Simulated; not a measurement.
Stepwise reaction of `C=C[SiH3]` with water, as a gas-phase model of exchange steps in deposition or etching. ΔE in kJ/mol; ΔG adds harmonic PBE0-D4 terms to CCSD(T)/CBS, at 1 bar.

Isolated molecules relaxed with PBE0-D4/def2-TZVP; ΔE leaves out vibrations. CCSD(T)/CBS is the MP2 limit (def2-TZVPP, def2-QZVPP) plus CCSD(T) − MP2 in def2-TZVPP, frozen cores. This one scheme is used for every species. Functionals use def2-TZVPP. B3LYP here is the variant with VWN-RPA as its local correlation; programs differ in this. Each species was taken in one conformer, which may not be the lowest.

```csv
step,reaction,PBE-D4,B3LYP-D4,ωB97M-V,CCSD(T)/CBS,ΔG(400 K)
1,`C=C[SiH3]` + H₂O → `C=C[SiH2]O` + H₂,-65.0,-71.8,-72.1,-69.2,-68.6
2,`C=C[SiH2]O` + H₂O → `C=C[SiH](O)O` + H₂,-92.5,-98.7,-100.0,-96.7,-94.0
3,`C=C[SiH](O)O` + H₂O → `C=C[Si](O)(O)O` + H₂,-93.0,-100.0,-100.8,-97.1,-97.2
```

(1) By hand: ΔE of the 3 steps together at CCSD(T)/CBS.

Results:

(1) (-69.2) + (-96.7) + (-97.1) = -263.0 kJ/mol, or -87.7 kJ/mol a step.

In ΔE step 3 is the lowest and step 1 the highest. All are downhill at CCSD(T)/CBS. ΔG lies between -97.2 and -68.6 kJ/mol a step. PBE-D4 differs from CCSD(T)/CBS by 4.1 to 4.2 kJ/mol a step. Isolated molecules leave out the surface, adducts and barriers. Largest T1 diagnostic: 0.012.

Wall times of runs on species here (2 to 12 atoms): CCSD(T)/def2-QZVPP single point (2 runs), 0.15 to 1.4 s each on 2 threads; PBE0-D4/def2-TZVP vibrational analysis (6 runs), 0.15 s to 4 min each on 2 to 4 threads. They ran on Arm Neoverse V1 or Arm Neoverse V2 (where recorded). Some hosts were shared, and the program was a development build.
